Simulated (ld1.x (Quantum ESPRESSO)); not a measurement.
## Np (Z = 93): PAW pseudisation with PBE, scalar-relativistic reference atom.

Input for ld1.x (Quantum ESPRESSO) 7.5:

```
&input
   title='Np', zed=93., rel=1, dft='PBE', iswitch=3,
   config='[Rn] 5f5 6d0 7s2 7p0',
   nld=4, rlderiv=4.00, eminld=-5.0, emaxld=5.0, deld=0.02
 /
 &inputp
   pseudotype=3, lpaw=.true., tm=.true., lloc=-2, rcloc=3.05,
   nlcc=.false.,
   which_augfun='BESSEL', rmatch_augfun=1.50,
   file_pseudopw='Np.UPF', file_wfcaegen='ae.wfc', file_wfcncgen='nc.wfc', file_beta='beta', file_chi='chi', file_wfcusgen='us.wfc'
 /
8
6S  1  0   2.00   0.00  1.85  1.95  0.0
7S  2  0   2.00   0.00  1.85  1.95  0.0
6P  2  1   6.00   0.00  2.65  2.90  0.0
7P  3  1   0.00   0.00  2.65  2.90  0.0
6D  3  2   0.00   0.00  3.15  3.70  0.0
6D  3  2   0.00   4.15  3.15  3.70  0.0
5F  4  3   5.00   0.00  1.40  1.75  0.0
5F  4  3   0.00   0.85  1.40  1.75  0.0
 &test
   configts(1)='5f5 6s2 6p6 6d0 7s2 7p0'
 /
```

Command:

```bash
ld1.x < Np.in > Np.out
```

Output (shortened: banner, matrices, multipoles, cross overlaps and the repeated all-electron block are left out):

```
Program LD1 v.7.5
     --------------------------- All-electron run ----------------------------

     Np
     scalar relativistic calculation

     atomic number is 93.00
     dft =PBE   lsd =0 sic =0 latt =0  beta=0.20 tr2=1.0E-14
     Exchange-correlation= PBE
                           (   1   4   3   4   0   0   0)
     mesh =1293 r(mesh) = 101.23054 a.u. xmin = -7.00 dx = 0.01250
     1 Ry =  13.60569312 eV, c = 137.03599908

     n l     nl                  e(Ry)          e(Ha)          e(eV)
     1 0     1S 1( 2.00)     -8762.9761     -4381.4880   -119226.3633
     2 0     2S 1( 2.00)     -1645.0474      -822.5237    -22382.0096
     2 1     2P 1( 6.00)     -1360.2966      -680.1483    -18507.7784
     3 0     3S 1( 2.00)      -416.6546      -208.3273     -5668.8743
     3 1     3P 1( 6.00)      -337.8726      -168.9363     -4596.9914
     4 0     4S 1( 2.00)      -106.7119       -53.3560     -1451.8896
     4 1     4P 1( 6.00)       -81.0064       -40.5032     -1102.1486
     3 2     3D 1(10.00)      -270.9572      -135.4786     -3686.5605
     5 0     5S 1( 2.00)       -23.6503       -11.8252      -321.7791
     5 1     5P 1( 6.00)       -15.6716        -7.8358      -213.2229
     4 2     4D 1(10.00)       -55.6188       -27.8094      -756.7316
     6 0     6S 1( 2.00)        -3.4687        -1.7344       -47.1943
     5 2     5D 1(10.00)        -7.4020        -3.7010      -100.7099
     4 3     4F 1(14.00)       -28.8506       -14.4253      -392.5329
     6 1     6P 1( 6.00)        -1.6074        -0.8037       -21.8697
     5 3     5F 1( 5.00)        -0.1026        -0.0513        -1.3956
     6 2     6D 1( 0.00)        -0.1071        -0.0536        -1.4577
     7 0     7S 1( 2.00)        -0.2817        -0.1409        -3.8329
     7 1     7P 1( 0.00)        -0.0730        -0.0365        -0.9927

     final scf error:  6.7E-15 reached in  36 iterations

     Etot =  -57534.728522 Ry,  -28767.364261 Ha, -782799.860182 eV

     Ekin =   68082.525397 Ry,   34041.262698 Ha,  926309.947585 eV
     Encl = -146046.447464 Ry,  -73023.223732 Ha,-1987063.145895 eV
     Eh   =   21391.965817 Ry,   10695.982909 Ha,  291052.522205 eV
     Exc  =    -962.772272 Ry,    -481.386136 Ha,  -13099.184077 eV

     normalization and overlap integrals

     s(1S/1S) =  1.000000  <r> =   0.0134  <r2> =    0.0003  r(max) =   0.0080
     s(2S/2S) =  1.000000  <r> =   0.0563  <r2> =    0.0038  r(max) =   0.0476
     s(2P/2P) =  1.000000  <r> =   0.0527  <r2> =    0.0034  r(max) =   0.0410
     s(3S/3S) =  1.000000  <r> =   0.1454  <r2> =    0.0242  r(max) =   0.1343
     s(3P/3P) =  1.000000  <r> =   0.1500  <r2> =    0.0261  r(max) =   0.1377
     s(4S/4S) =  1.000000  <r> =   0.3145  <r2> =    0.1116  r(max) =   0.2989
     s(4P/4P) =  1.000000  <r> =   0.3394  <r2> =    0.1308  r(max) =   0.3222
     s(3D/3D) =  1.000000  <r> =   0.1365  <r2> =    0.0218  r(max) =   0.1127
     s(5S/5S) =  1.000000  <r> =   0.6528  <r2> =    0.4761  r(max) =   0.6172
     s(5P/5P) =  1.000000  <r> =   0.7360  <r2> =    0.6078  r(max) =   0.6907
     s(4D/4D) =  1.000000  <r> =   0.3520  <r2> =    0.1425  r(max) =   0.3222
     s(6S/6S) =  1.000000  <r> =   1.4489  <r2> =    2.3469  r(max) =   1.3230
     s(5D/5D) =  1.000000  <r> =   0.8637  <r2> =    0.8473  r(max) =   0.7826
     s(4F/4F) =  1.000000  <r> =   0.3474  <r2> =    0.1411  r(max) =   0.2808
     s(6P/6P) =  1.000000  <r> =   1.8130  <r2> =    3.7104  r(max) =   1.5958
     s(5F/5F) =  1.000000  <r> =   1.5367  <r2> =    3.1574  r(max) =   1.0304
     s(6D/6D) =  1.000000  <r> =   3.6679  <r2> =   16.6462  r(max) =   2.5028
     s(7S/7S) =  1.000000  <r> =   4.1793  <r2> =   19.8228  r(max) =   3.5516
     s(7P/7P) =  1.000000  <r> =   6.4257  <r2> =   47.5946  r(max) =   5.1676

     ------------------------ End of All-electron run ------------------------

     --------------------- Generating PAW atomic setup --------------------

      Generating local potential from pseudized AE potential:
      Matching radius rcloc =   3.0500
      Enforcing V''(0)=0 (lloc=-2)

      Local pseudo, rcloc= 3.057 Estimated cut-off energy=     3.58 Ry

      Computing core charge for PAW:

       r > 1.07 : true rho core
       r < 1.07 : rho core = a sin(br)/r    a=  25.81  b=   2.49

      Integrated core pseudo-charge :  14.59
      Wfc-us  6S rcutus= 1.949  Estimated cut-off energy=    13.94 Ry
      Wfc-us  7S rcutus= 1.949  Estimated cut-off energy=    25.55 Ry
      Wfc-us  6P rcutus= 2.908  Estimated cut-off energy=    10.19 Ry
      Wfc-us  7P rcutus= 2.908  Estimated cut-off energy=    18.80 Ry
      Wfc-us  6D rcutus= 3.734  Estimated cut-off energy=     8.19 Ry
      Wfc-us  6D rcutus= 3.734  Estimated cut-off energy=    12.59 Ry
      Wfc-us  5F rcutus= 1.764  Estimated cut-off energy=    50.69 Ry
      Wfc-us  5F rcutus= 1.764  Estimated cut-off energy=    59.73 Ry

     Required augmentation: BESSEL   radius:    1.500000
     Suggested rho cutoff for augmentation:  67.09 Ry

     Estimated PAW energy =-1062.476551 Ryd

     ------------------- End of pseudopotential generation -------------------

     Computing logarithmic derivative in   3.99950
     Computing logarithmic derivative in   3.99950
     Computing the partial wave expansion
     R is outside the sphere for l=    0 j= 0.00
     R is outside the sphere for l=    0 j= 0.00
     R is outside the sphere for l=    1 j= 0.00
     R is outside the sphere for l=    1 j= 0.00
     R is outside the sphere for l=    2 j= 0.00
     R is outside the sphere for l=    2 j= 0.00
     R is outside the sphere for l=    3 j= 0.00
     R is outside the sphere for l=    3 j= 0.00

     ---------------------- Testing the pseudopotential ----------------------

     Np
     scalar relativistic calculation

     atomic number is 93.00   valence charge is 15.00
     dft = SLA  PW   PBX  PBC   lsd =0 sic =0 latt =0  beta=0.20 tr2=1.0E-14
     mesh =1293 r(mesh) = 101.23054 xmin = -7.00 dx = 0.01250

     n l     nl             e AE (Ry)        e PS (Ry)    De AE-PS (Ry)
     4 3     5F   1( 5.00)       -0.10257       -0.10256       -0.00001
     1 0     6S   1( 2.00)       -3.46872       -3.46871       -0.00001
     2 1     6P   1( 6.00)       -1.60740       -1.60739       -0.00001
     3 2     6D   1( 0.00)       -0.10714       -0.10714        0.00000
     2 0     7S   1( 2.00)       -0.28171       -0.28172        0.00000
     3 1     7P   1( 0.00)       -0.07297       -0.07297        0.00001

     eps = 1.7E-15  iter =  8

     Etot =  -57534.728522 Ry,  -28767.364261 Ha, -782799.860182 eV
     Etotps = -1062.476551 Ry,    -531.238276 Ha,  -14455.729905 eV

     Ekin =     253.792918 Ry,     126.896459 Ha,    3453.028562 eV
     Encl =    -461.383681 Ry,    -230.691840 Ha,   -6277.444770 eV
     Ehrt =     107.886532 Ry,      53.943266 Ha,    1467.871053 eV
     Ecxc =    -962.772321 Ry,    -481.386161 Ha,  -13099.184750 eV

     ---------------------- End of pseudopotential test ----------------------
```

Generation and configuration tests took about 4.1 s on one core of a shared server CPU.
